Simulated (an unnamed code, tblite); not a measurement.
Forces on W(NH)2(OMe)2 (C₂H₈N₂O₂W) at its r2SCAN-D4/def2-SVP geometry. Charge 0, multiplicity 1.

In the def2 sets W takes a core potential; there is no spin–orbit coupling. The xTB rows come from tblite. Another isomer (singlet) lies 0.80 eV lower at PBE0-D4/def2-TZVP; other spin states weren't run for this one.

GFN1-xTB (tblite), largest force 2.31 eV/Å:

```xyz
15
positions Å, forces eV/Å
C    -1.629    0.342    2.538   -0.041   -0.201   -0.009
C     1.044   -1.597   -2.358   -0.106   -0.165    0.075
N     1.690    0.756    0.586    0.659    0.584    0.124
N    -0.627    1.540   -0.920   -0.040    0.838   -0.347
O    -0.992   -0.244    1.437    0.532    0.532   -0.559
O     0.375   -1.259   -1.175    0.085    0.874    0.322
W     0.123    0.220   -0.020   -0.909   -2.096    0.348
H     2.467    1.389    0.754   -0.031   -0.221    0.062
H    -0.702    2.469   -1.323   -0.152   -0.182   -0.007
H    -2.287    1.171    2.222    0.046   -0.074    0.066
H    -0.890    0.731    3.262   -0.102   -0.028   -0.041
H    -2.244   -0.421    3.043    0.019    0.147    0.033
H     0.691   -0.978   -3.203    0.055   -0.082    0.051
H     0.844   -2.655   -2.593    0.084    0.103   -0.074
H     2.135   -1.461   -2.250   -0.097   -0.030   -0.044
```

GFN2-xTB (tblite), largest force 1.75 eV/Å:

```
C -0.093 -0.210 0.056
C -0.085 -0.223 0.017
N 0.780 0.446 0.240
N -0.244 0.802 -0.442
O 0.011 0.252 0.067
O 0.151 0.161 -0.153
W -0.684 -1.584 0.271
H 0.356 0.084 0.152
H -0.198 0.278 -0.213
H 0.075 -0.086 -0.069
H 0.011 -0.067 -0.115
H 0.011 0.081 0.019
H -0.038 -0.006 0.125
H 0.046 0.056 -0.042
H -0.102 0.015 0.088
```

PBE-D4/def2-TZVP (unnamed code), largest force 0.38 eV/Å:

```
C -0.141 0.183 0.256
C 0.180 -0.046 -0.292
N 0.343 0.059 0.156
N -0.212 0.242 -0.204
O 0.039 -0.253 -0.134
O -0.170 -0.105 0.198
W -0.015 -0.017 0.008
H -0.038 -0.011 -0.017
H 0.024 -0.027 0.021
H 0.034 -0.029 0.003
H -0.022 -0.012 -0.038
H 0.017 0.006 -0.019
H 0.012 -0.015 0.039
H -0.004 0.021 0.016
H -0.046 0.004 0.005
```

Wall-clock times with 15 atoms in the input: PBE-D4/def2-TZVP single point in the unnamed code, 4.2 s on 4 threads, on Arm Neoverse V1. The hosts were shared, and the unnamed code was a development build.
